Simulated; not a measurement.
Correlation energies from several functionals, in hartree. Species: Po+ [Hg] 6p3; Hf4+ [Xe] 4f14; Am [Rn] 5f7 7s2; In34+ [Ne] 3s2 3p3. Calculated with a radial shooting solver on a logarithmic mesh with Libxc functionals: non-relativistic Kohn-Sham, r2SCAN, spin-polarised, spherical densities, point nucleus; meta-GGA in the generalised Kohn-Sham scheme. Every spin shell is full or empty, so the densities are truly spherical. Functionals are evaluated on that one density, not self-consistently.

functional      Po+     Hf4+       Am     In34+
PW92        -8.6982  -7.1735  -10.015   -1.7448
PZ          -8.7045  -7.1778  -10.019   -1.7389
Chachiyo    -8.6036  -7.0945  -9.9036   -1.7211
P86         -5.7666  -4.6826  -6.7033  -0.95242
OP (B88)    -4.4145  -3.6664  -5.0623  -0.71866
TPSS        -5.1281  -4.1612  -5.9714  -0.65661
revTPSS     -5.1708  -4.1952  -6.0195  -0.66493
Tao-Mo      -5.0177  -4.0651  -5.8567  -0.60689

Cost: 4 timed runs behind this needed 0.16 to 1.2 s of wall time each, on one thread (processor not recorded).
